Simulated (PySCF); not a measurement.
Several molecules and their computed UV-vis stick spectra, shuffled. Computed with PySCF 2.14.0, density-fitted response routines, TDDFT PBE0/def2-SVPD, vertical, gas phase, core orbitals frozen in the response. Geometries: GFN2-xTB; one conformer of each isolated species. Triplets are in the Tamm–Dancoff approximation. Ions are computed without counter-ions or solvent.

A. `C#C/C=[N+](/C)CC=C`
B. `C#C[Si@@H](O[SiH3])SC`
C. `C=Cc1pc(C)cs1`
D. `CC1=PC([SiH3])=C(F)S1`
E. `C=NC(=C)O[SiH2]OC`

Lowest singlet levels (six at most, fewer where fewer were computed) with oscillator strengths:

1. 4.01 eV (f 0.232); 4.39 eV (f 0.115); 4.73 eV (f 0.005); 5.33 eV (f 0.000); 5.72 eV (f 0.083); 5.80 eV (f 0.000); T1 2.31 eV
2. 4.16 eV (f 0.061); 5.10 eV (f 0.025); 5.92 eV (f 0.004); 6.24 eV (f 0.049); 6.36 eV (f 0.016); 6.76 eV (f 0.008); T1 3.03 eV
3. 3.56 eV (f 0.012); 4.25 eV (f 0.003); 5.08 eV (f 0.304); 5.86 eV (f 0.033); 6.72 eV (f 0.032); 6.75 eV (f 0.007); T1 3.16 eV
4. 4.58 eV (f 0.091); 4.83 eV (f 0.000); 5.03 eV (f 0.015); 5.21 eV (f 0.006); 5.75 eV (f 0.000); 5.76 eV (f 0.146); T1 2.76 eV
5. 4.90 eV (f 0.003); 5.54 eV (f 0.018); 5.92 eV (f 0.006); 6.15 eV (f 0.007); 6.28 eV (f 0.003); 6.41 eV (f 0.005); T1 4.67 eV

Question: Match each spectrum to its molecule.

Answer: 1 = C, 2 = E, 3 = A, 4 = D, 5 = B.
- A: S1 at 3.56 eV, HOMO→LUMO (98%); Löwdin shares by element: HOMO carbon 83% or more (atoms not listed hold the other 17%); LUMO carbon 60% or more, nitrogen 25% (atoms not listed hold the other 15%); HOMO -11.98 and LUMO -7.41 eV.
- B: S1 at 4.90 eV, HOMO→LUMO (96%); Löwdin shares by element: HOMO sulfur 72%, carbon 11% or more, silicon 8% or more; LUMO carbon 35% or more, silicon 19% or more, sulfur 13% (atoms not listed hold the other 32%); HOMO -6.91 and LUMO -0.73 eV.
- C: S1 at 4.01 eV, HOMO→LUMO (82%), HOMO-1→LUMO (15%); Löwdin shares by element: HOMO carbon 53% or more, phosphorus 18% (atoms not listed hold the other 29%); LUMO carbon 32% or more, phosphorus 25%, sulfur 14% (atoms not listed hold the other 29%); HOMO -6.40 and LUMO -1.94 eV; point group Cs, 2 of its 6 listed states under f = 0.0005.
- D: S1 at 4.58 eV, HOMO→LUMO (94%); Löwdin shares by element: HOMO carbon 43% or more, phosphorus 27%, sulfur 8% (atoms not listed hold the other 23%); LUMO carbon 34% or more, phosphorus 28%, sulfur 21% (atoms not listed hold the other 17%); HOMO -6.71 and LUMO -1.55 eV; point group Cs, 2 of its 6 listed states under f = 0.0005.
- E: S1 at 4.16 eV, HOMO→LUMO (85%), HOMO-1→LUMO (12%); Löwdin shares by element: HOMO carbon 58% or more, nitrogen 12%, oxygen 12% or more (atoms not listed hold the other 17%); LUMO carbon 51% or more, nitrogen 28% (atoms not listed hold the other 21%); HOMO -6.57 and LUMO -1.30 eV.

Time and hardware: 5 timed runs behind this (TDDFT PBE0/def2-SVPD; inputs of 14 to 18 atoms) took 41 s to 2.9 min of wall time each (median 2 min), on one thread of Intel Xeon at 2.5 GHz or Intel Xeon at 2.7 GHz (where recorded). Some hosts were shared, so the times are rough.
